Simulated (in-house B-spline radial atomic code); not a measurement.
# Ionising Th²⁺ with different functionals

Computed with a B-spline radial code for spherical atoms: scalar-relativistic (spin-free X2C) Hamiltonian, Fermi nucleus of rms radius 5.7848 fm, spin-polarised at highest spin, spherical fractional occupations for the functionals, and exact exchange of hybrids averaged over the configuration. The ionisation energy is the difference of two self-consistent energies, [Rn] 5f1 6d1 → [Rn] 5f1, without Breit or QED terms; ε is the level of the shell that loses the electron (its least bound occupied spin orbital). There is no spin-orbit coupling in this Hamiltonian.

| method | rung | ΔSCF (eV) | -ε(6d) (eV) |
| --- | --- | --- | --- |
| PBE0 | global hybrid | 17.72 | 15.02 |
| B3LYP | global hybrid | 17.78 | 14.83 |
| TPSSh | global hybrid | 17.58 | 14.30 |
| BHandHLYP | global hybrid | 17.58 | 15.78 |
| r2SCAN0 | global hybrid | 17.48 | 14.89 |
| B97-1 | global hybrid | 17.51 | 14.61 |
| HSE06 | range-separated hybrid | 17.73 | 14.64 |
| wB97X | range-separated hybrid | 17.36 | 16.90 |
| CAM-B3LYP | range-separated hybrid | ? | ? |
| LC-wPBE | range-separated hybrid | ? | ? |

Task: What does LC-wPBE give?

Result: ΔSCF 17.63 eV, and -ε(6d) = 17.41 eV.

Task: What does CAM-B3LYP give?

Result: ΔSCF 17.75 eV, and -ε(6d) = 16.21 eV.

Task: Among the functionals, which spreads more, the ΔSCF values or the orbital energies?

Result: The orbital energies: ΔSCF values span about 0.43 eV and the orbital energies 3.11 eV; here energy differences depend much less on the functional than eigenvalues do.

Task: How do they compare with the NIST value?

Result: NIST lists 18.32 eV ± 0.05 (semi-empirical, ground level to ground level). Errors run from -0.96 to -0.54 eV. The correlated functionals all miss on the same side by more than they spread, so the cause is common to them (spin-orbit coupling, Breit-QED terms, multiplet and fine-structure energies, or a listed next ion that isn't the cheapest removal here) and closeness doesn't rank the functionals.

Run times: 10 timed runs behind this took 0.59 to 4.1 s of wall time each (median 0.82 s), on one thread (processor not recorded).
